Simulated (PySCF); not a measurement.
Z-matrix (Å, degrees):
```
Si
C 1 1.7715
H 2 1.0796 1 135.89
Si 2 1.7715 3 135.89 1 160.16
H 4 1.4911 2 120.33 3 -16.68
H 1 1.4911 2 120.33 3 16.68
Si 1 2.3618 6 137.56 2 -170.40
H 7 1.5175 1 97.16 6 57.21
```
Charge 0, spin multiplicity 1.

Predict the LUMO, HOMO–LUMO gap and HOMO from B3LYP-D3(BJ)/def2-TZVP in PySCF.


```json
{
  "LUMO": "-2.19 eV",
  "HOMO–LUMO gap": "3.67 eV",
  "HOMO": "-5.86 eV"
}
```
